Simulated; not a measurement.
Values are calculated unless marked as measured or tabulated.
Q: These are the eigenvalues of the occupied orbitals of an atom or ion with whole-number occupations (hartree). Level of theory: Dirac Kohn-Sham, PBEsol, spin-unpolarised, spherical densities, finite nucleus; Fermi nuclear charge, rms radius of each element as measured or else 0.836 A^(1/3) + 0.57 fm (a radial shooting solver on a logarithmic mesh with Libxc functionals).

| orbital | eigenvalue |
|---|---|
| 1s1/2 | -3921.906 |
| 2s1/2 | -723.2730 |
| 2p1/2 | -697.2983 |
| 2p3/2 | -577.9445 |
| 3s1/2 | -180.2681 |
| 3p1/2 | -168.3338 |
| 3p3/2 | -141.0846 |
| 3d3/2 | -121.7154 |
| 3d5/2 | -116.0907 |
| 4s1/2 | -44.71007 |
| 4p1/2 | -39.36648 |
| 4p3/2 | -32.38283 |
| 4d3/2 | -23.74030 |
| 4d5/2 | -22.44517 |
| 4f5/2 | -11.11622 |
| 4f7/2 | -10.79001 |
| 5s1/2 | -9.53108 |
| 5p1/2 | -7.51454 |
| 5p3/2 | -5.94430 |
| 5d3/2 | -2.99488 |
| 5d5/2 | -2.76758 |
| 6s1/2 | -1.41576 |
| 6p1/2 | -0.86012 |
| 6p3/2 | -0.61780 |
| 6d3/2 | -0.05717 |

Which element is it, and in what charge state? The configuration may be excited. Open shells, if any, fill j = l - 1/2 first.

A: Z = 89, actinium, charge 0: Ac in [Rn] 6d3. The list shows which subshells hold electrons but not how many an open one holds; the 1s level, -3921.9 hartree, gives Z - s = 88.6 by -(Z - s)^2/2, which with screening and relativity narrows Z to a few neighbours, and the depths of the outer levels then fix element, charge and occupations together.

The calculation behind this took 0.24 s (wall time) on one thread (processor not recorded).
